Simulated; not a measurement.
Kinetic energies: the exact non-interacting value of the Kohn-Sham orbitals and orbital-free approximations, as 100 (|E| - |E exact|)/|E exact|, negative where the magnitude is too small. Species: Cu22+ [He] 2s2 2p3; Ti11+ [Ne] 3s1; O4+ [He] 2s2. All-electron calculation, non-relativistic Kohn-Sham, PBE, spin-polarised, spherical densities, point nucleus. Program: a radial shooting solver on a logarithmic mesh with Libxc functionals. Every spin shell is full or empty, so the densities are truly spherical. Functionals are evaluated on that one density, not self-consistently.

functional         Cu22+    Ti11+      O4+
exact (hartree)  1245.04  801.214  68.2089
Thomas-Fermi       -8.04    -6.84   -10.68
TF + vW           +60.72   +52.12   +78.66
TF + vW/9          -0.40    -0.29    -0.75
TF + vW/5          +5.71    +4.95    +7.19
LC94               +0.01    +0.38    -0.72
APBEK              +0.06    +0.49    -0.69
Perdew 92          -0.38    -0.27    -0.73
Pearson            -2.54    -1.27    -4.82
LKT               +36.94   +29.92   +50.60
PG1               +30.94   +24.32   +43.38
DePristo-Kress     -0.45    +0.35    -2.04
Ernzerhof          +0.85    +0.41    +1.20

Run times: 3 timed runs behind this took 0.13 to 0.16 s of wall time each, on one thread (processor not recorded).
